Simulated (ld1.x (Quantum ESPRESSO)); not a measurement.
## Pseudopotential generation for astatine (At): TM, PBEsol, fully relativistic.

| Item | Value |
| --- | --- |
| Element | astatine |
| Generator | ld1.x (Quantum ESPRESSO) 7.5 |
| Type | norm-conserving Troullier–Martins (Kleinman–Bylander form) |
| Functional | PBEsol |
| Relativity | fully relativistic |
| Frozen core | [Xe] |
| Valence charge | 31 |
| Reference configuration | 4f14 5d10 6s2 6p5 |
| Partial waves | 6p (bound): rc 1.55 bohr; 5d (bound): rc 1.25 bohr; 4f (bound): rc 0.85 bohr; 6s (bound): rc 1.60 bohr |
| Local potential | the s channel |
| Core correction | a·sin(br)/r model core inside 0.65 bohr |

Open shells are filled in proportion to 2j + 1 (rel_dist='average').

What the tests gave:

```
Ghost test               : ghost states, extra bound levels that the all-electron valence spectrum of the same l lacks: p1/2 at -339.5 eV, p3/2 at -183.4 eV (other channels not judged); a true bound ghost makes a file unfit for plane-wave use (spherical-Bessel basis up to 400 Ry, 20 bohr box)
Largest excitation error : -2543 meV (all-electron minus pseudo) for 4f13 5d10 6s2 6p5, out of 7 test configurations
```

Generation and tests took about 2.2 s on one core of a shared server CPU.
